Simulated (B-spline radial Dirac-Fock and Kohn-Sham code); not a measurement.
## Magnetic form factor of the 4f shell of Np⁴²⁺

System: neptunium as Np⁴²⁺, configuration [Kr] 4d10 4f5.

Input file task.json (cfg lists n, l and occupation; rrms is the nuclear radius in fm):

```json
{"items": [{
  "Z": 93,
  "q": 42,
  "cfg": [[1, 0, 2], [2, 0, 2], [2, 1, 6], [3, 0, 2], [3, 1, 6], [3, 2, 10], [4, 0, 2], [4, 1, 6], [4, 2, 10], [4, 3, 5]],
  "A": 237,
  "rrms": 5.7436,
  "do": ["scatter"],
  "s": [0.0, 0.08, 0.1, 0.12, 0.15, 0.18, 0.22, 0.27, 0.33, 0.41, 0.49, 0.6, 0.74, 0.9, 1.09, 1.34, 1.63, 1.99, 2.42, 2.96, 3.61, 4.4, 5.37],
  "pz": [0, 0.1, 0.2, 0.3, 0.4, 0.5, 0.6, 0.8, 1.0, 1.2, 1.4, 1.6, 1.8, 2.0, 2.5, 3.0, 4.0, 5.0, 7.0, 10.0, 15.0, 20.0, 30.0, 40.0, 60.0, 100.0],
  "hv_scatter": [1000, 8047.8, 10000, 20000, 50000, 100000, 200000, 1000000]
}]}
```

Command: `python xray_run.py task.json out`

Model: Dirac-Fock densities. Program: an atomic code on a B-spline grid. ⟨j_K⟩ is the integral of the 4f radial density with the spherical Bessel function j_K(4πsr), s = sin θ/λ.

Hund's rules give S = 5/2, L = 5, J = 5/2 for 4f5, so g = 0.286, and the dipole approximation is F = ⟨j0⟩ + C₂⟨j2⟩ with C₂ = (2 − g)/g = 6.000.

```
s (Å⁻¹)    ⟨j0⟩    ⟨j2⟩    ⟨j4⟩    ⟨j6⟩  F (dipole)
      0  1.0000  0.0000  0.0000  0.0000      1.0000
   0.08  0.9951  0.0020  0.0000  0.0000      1.0069
    0.1  0.9923  0.0031  0.0000  0.0000      1.0107
   0.12  0.9890  0.0044  0.0000  0.0000      1.0154
   0.15  0.9828  0.0069  0.0000  0.0000      1.0240
   0.18  0.9753  0.0098  0.0000  0.0000      1.0343
   0.22  0.9633  0.0146  0.0001  0.0000      1.0507
   0.27  0.9452  0.0216  0.0002  0.0000      1.0751
   0.33  0.9193  0.0317  0.0004  0.0000      1.1097
   0.41  0.8780  0.0475  0.0009  0.0000      1.1630
   0.49  0.8302  0.0653  0.0019  0.0000      1.2223
    0.6  0.7560  0.0921  0.0039  0.0001      1.3086
   0.74  0.6521  0.1273  0.0083  0.0003      1.4160
    0.9  0.5287  0.1651  0.0161  0.0010      1.5190
   1.09  0.3873  0.2010  0.0292  0.0026      1.5935
   1.34  0.2270  0.2275  0.0512  0.0069      1.5922
```

Radial moments of the shell: ⟨r²⟩ = 0.1047, ⟨r⁴⟩ = 0.01747, ⟨r⁶⟩ = 0.004274 in powers of bohr.

Values without a named source are computed, but for edge energies of neutral atoms, which are taken from tables.
